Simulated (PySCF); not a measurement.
The vertical singlet excitations below were computed for one of the candidates. Computed with PySCF, TDDFT CAM-B3LYP/def2-SVPD, vertical, gas phase, core orbitals frozen in the response. Geometries: PBE0-D3(BJ)/def2-SVP, one conformer each.

| state | E (eV) | f |
| --- | --- | --- |
| S1 | 6.37 | 0.031 |
| S2 | 6.62 | 0.023 |
| S3 | 6.82 | 0.131 |
| S4 | 7.13 | 0.145 |
| S5 | 7.17 | 0.013 |
| S6 | 7.32 | 0.016 |
| S7 | 7.37 | 0.0082 |
| S8 | 7.56 | 0.036 |
| S9 | 7.66 | 0.032 |
| S10 | 7.84 | 0.318 |

Triplets computed (Tamm–Dancoff): 5.58, 5.64, 6.13, 6.32 eV.

Question: Which candidate is it?
A. `[SiH3][SiH2]P`
B. `[SiH3]CC[SiH3]`
C. `F[PH2](F)F`

Answer: A. Its S1, at 6.37 eV, is the lowest among the candidates; the nearest of the others has S1 at 7.31 eV. S1 is HOMO→LUMO (47%), HOMO→LUMO+1 (22%), HOMO→LUMO+2 (11%). Löwdin shares by element: HOMO phosphorus 65%, silicon 16% or more, hydrogen 13% or more; LUMO silicon 42%, phosphorus 19%, hydrogen 12% or more (atoms not listed hold the other 27%). At the same level the other candidates give, for their lowest levels:
- `F[PH2](F)F`: 8.28 eV (f 0.012); 9.29 eV (f 0.034); 9.58 eV (f 0.079); 9.78 eV (f 0.026); 10.43 eV (f 0.018); T1 7.76 eV; HOMO -12.00, LUMO 0.43 eV
- `[SiH3]CC[SiH3]`: 7.31 eV (f 0.000); 8.12 eV (f 0.000); 8.14 eV (f 0.137); 8.40 eV (f 0.346); 8.52 eV (f 0.011); T1 7.00 eV; HOMO -9.35, LUMO 0.93 eV

Conformer computed: `[SiH3:1][SiH2:2][PH2:3]`: H–P3–Si2–Si1 -165°, H–P3–Si2–Si1 -71°.

Time and hardware: 3 timed runs behind this (TDDFT CAM-B3LYP/def2-SVPD; inputs of 6 to 14 atoms) took 16 to 29 s of wall time each, on one thread of AMD EPYC 7R43 (where recorded). Some hosts were shared, so the times are rough.
